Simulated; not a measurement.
`[CH3][Ga]([CH3])[SiH3]` + HCl → `[CH3][Ga]([SiH3])[Cl]` + CH₄  (ligand exchange at a Ga–C bond)

Calculated with an electronic-structure code (gas phase, PBE0-D4/def2-TZVP geometries, no zero-point term in ΔE). CCSD(T)/CBS is the MP2 limit (def2-TZVPP, def2-QZVPP) plus CCSD(T) − MP2 in def2-TZVPP, frozen cores. This one scheme is used for every species. Functionals use def2-TZVPP. For Ga outer-core shells are correlated without core-valence functions, which leaves a few kJ/mol of doubt a bond. Scalar relativity is left out up to krypton.

| level | ΔE (kJ/mol) |
| --- | --- |
| CAM-B3LYP-D4 | -160.6 |
| MP2/CBS(def2) | -157.2 |

(1) What does CCSD(T)/CBS give? (An estimate is asked.)

Largest T1 diagnostic among the species: 0.012.

## Answers

(1) Computed: -154.5 kJ/mol. The listed levels differ from it by -6.1, -2.7 kJ/mol.

In def2-TZVPP, CCSD(T) changes the Hartree–Fock value by +26.1 kJ/mol (the triples alone add +1.3 kJ/mol) and MP2 changes it by +23.4 kJ/mol. At CCSD(T), def2-SVP lies −10.6 kJ/mol from the extrapolated value and def2-TZVPP +1.9 kJ/mol.

CCSD(T)/CBS has its own doubt, a few kJ/mol and more with outer-core shells, so smaller differences from it don't rank the levels.

Wall times of runs on species here (2 to 13 atoms): PBE0-D4/def2-TZVPP single point (4 runs), 0.2 to 4.6 s each; PBE0-D4/def2-TZVP vibrational analysis (4 runs), 1.5 s to 3.9 min each. They ran on 2 to 4 threads of Arm Neoverse V1 or Intel Xeon Platinum 8581C (where recorded). Some hosts were shared, so the times are rough. The program was a development build.
